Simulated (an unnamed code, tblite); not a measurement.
Cost and result up the ladder for Zn6Se4Cl4 (14 atoms). Charge 0, multiplicity 1. Geometry: PBE-D4/def2-SVP.

```csv
atom,x (Å),y (Å),z (Å)
Se1,-1.1348,-2.1368,0.7168
Se2,-2.5142,1.5424,-1.1352
Se3,1.1824,0.7591,-1.4161
Se4,0.2520,1.7013,2.4393
Zn5,1.1095,-2.4519,-0.1135
Zn6,-0.7521,2.0393,-2.6917
Zn7,-0.9973,-0.4129,-0.9087
Zn8,-0.8639,-0.5361,2.5808
Zn9,-0.5331,1.9694,0.1994
Zn10,1.5988,0.3748,0.9735
Cl11,1.7312,-3.1294,-2.0527
Cl12,-0.1646,2.9363,-4.5282
Cl13,-1.6210,-1.0992,4.5106
Cl14,2.7071,-1.5561,1.4258
```

The unnamed code on 2 threads of AMD EPYC 7R13 on a shared host and a share (18 GiB) of an NVIDIA H100 80GB HBM3; xTB runs through tblite. Times are rough, summed over both states, and most runs start from the orbitals of an earlier one. PBE0-D4/def2-TZVP serves as the yardstick here, not as an exact answer. The other state is a doublet.

The xTB rows come from tblite. Single mean-field runs in def2-TZVP are fitted with def2-universal-jkfit. HOMO above LUMO, or a gap near zero within one spin, warns that the state may not be the lowest or that an electron is smeared out.

Raw xTB energies of ions are shifted by several eV.

```
                             level  functions  wall time  vertical IE (eV)  difference from PBE0-D4/def2-TZVP (eV)                                     remarks
                          GFN1-xTB         96          –             13.03                                    3.71                                           –
                          GFN2-xTB         96          –             13.90                                    4.58                                           –
                  PBE-D4/def2-TZVP        628       17 s              8.67                                   -0.65  gap within one spin near zero (+1 doublet)
   PBE0-D4/def2-TZVP (with forces)        628       30 s              9.32                                    0.00                                           –
r2SCANh-D4/def2-TZVP (with forces)        628       33 s              9.18                                   -0.14                                           –
```
